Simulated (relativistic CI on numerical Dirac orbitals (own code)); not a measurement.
Radial Dirac CI calculation of Rg II.

Command:

```sh
python run_levels.py task.json out
```

Input:

```
atom Rg  Z=111  charge=1  electrons=110
nucleus A=282  rms_radius_fm=6.0522
hamiltonian dirac-coulomb  breit=on  qed=off  c_scale=1
orbitals kli  potential=per-configuration
slater_scale 0.5
correlation none
mixing on
grid step=0.0125 r_max=161.8
scf mixing=0.7 start=green max_iterations=150 tolerance=2e-08 node_fill=0.05
configurations
  [Rn] 5f14 6d9 7s
  [Rn] 5f14 6d8 7s2
end
```

Output:

```
SCF 1: [Rn] 5f14 6d9 7s
 iter      energy (Ha)   residual   last orbital (Ha)
    1    -46119.633455   3.07e+00     -1.40189
    2    -46153.516578   2.67e+00     -0.56065
    3    -46169.764528   4.02e-01     -0.95725
    4    -46170.244914   1.20e-01     -0.80118
    5    -46170.278622   2.58e-02     -0.79283
    6    -46170.276199   3.46e-03     -0.79613
    7    -46170.276938   4.66e-04     -0.79882
    8    -46170.276895   1.87e-04     -0.79946
    9    -46170.276903   6.36e-05     -0.79966
   10    -46170.276908   1.40e-05     -0.79973
   11    -46170.276909   1.45e-07     -0.79975
   12    -46170.276909   1.70e-08     -0.79975
SCF 2: [Rn] 5f14 6d8 7s2
 iter      energy (Ha)   residual   last orbital (Ha)
    1    -46120.622649   3.06e+00     -1.40189
    2    -46155.295753   2.46e+00     -0.57672
    3    -46169.856907   3.65e-01     -0.95773
    4    -46170.269982   8.92e-02     -0.80952
    5    -46170.292251   4.13e-02     -0.81392
    6    -46170.290637   7.32e-03     -0.83365
    7    -46170.291513   1.81e-03     -0.84144
    8    -46170.291504   9.81e-04     -0.84304
    9    -46170.291529   2.56e-04     -0.84434
   10    -46170.291543   4.45e-05     -0.84469
   11    -46170.291547   1.67e-07     -0.84476
   12    -46170.291547   3.99e-08     -0.84476
   13    -46170.291547   1.75e-09     -0.84476
orbital energies (Ha): 5f5/2 -2.9633  5f7/2 -2.7528  6s -5.1393  6p1/2 -3.7911  6p3/2 -2.3290  6d3/2 -0.8394  6d5/2 -0.7315  7s -0.7998
configuration averages (Ha): Dirac-Coulomb, Breit, QED
  6d9 7s                      -46170.276909   76.868417    0.000000
  6d8 7s2                     -46170.291547   76.869849    0.000000
levels: no., configuration, term, J, E (cm-1), weight
   1 6d8 7s2                3F   4                0.0  0.89
   2 6d8 7s2                1D   2             2466.3  0.49
   3 6d8 7s2                3P   0            11400.6  0.57
   4 6d9 7s                 3D   3            11878.8  1.00
   5 6d9 7s                 3D   2            15687.9  0.52
   6 6d8 7s2                3F   3            18605.0  1.00
   7 6d8 7s2                3P   2            22539.0  0.47
   8 6d8 7s2                3P   1            24433.4  1.00
   9 6d8 7s2                1G   4            25252.1  0.89
  10 6d9 7s                 3D   1            31392.1  1.00
  11 6d9 7s                 1D   2            33943.1  0.45
  12 6d8 7s2                3F   2            42312.8  0.42
  13 6d8 7s2                1S   0            51822.6  0.57
lowest total energy -46093.505684 Ha
end: converged
```

Against the reference input this run has: Slater scale 0.5, SCF mixing 0.7, QED terms off. The reference run ends at -46038.453241 Ha with Breit and QED terms.

With so few configurations and no correlation the model can put configurations in the wrong order. Terms and fine structure of an open d or f shell near neutrality can be off by tens of per cent either way.

Run time about 0.37 s of CPU on one thread of Neoverse-V1 (shared host).
